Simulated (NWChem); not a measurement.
|  | SMILES | formula | geometry optimised at |
|---|---|---|---|
| A | [OH][Au]<-[C-]#[N+]C | C2H4AuNO | PBE0/def2-SVP |
| B | O[Te]F | HTeOF | PBE0/def2-SVP |
| C | CO[SiH2]Cl | CH5ClOSi | PBE0/def2-SVP |
| D | [F][GeH]([F])[NH2] | GeNH3F2 | PBE0/def2-SVP |

Question: Rank by dipole moment, lowest first, as NWChem gives it at BLYP/def2-SVP; def2 core potentials past Kr. Flexible species stand in one conformer each, which need not be the lowest.

Answer: C (1.35 D), B (2.48 D), D (2.85 D), A (7.08 D)
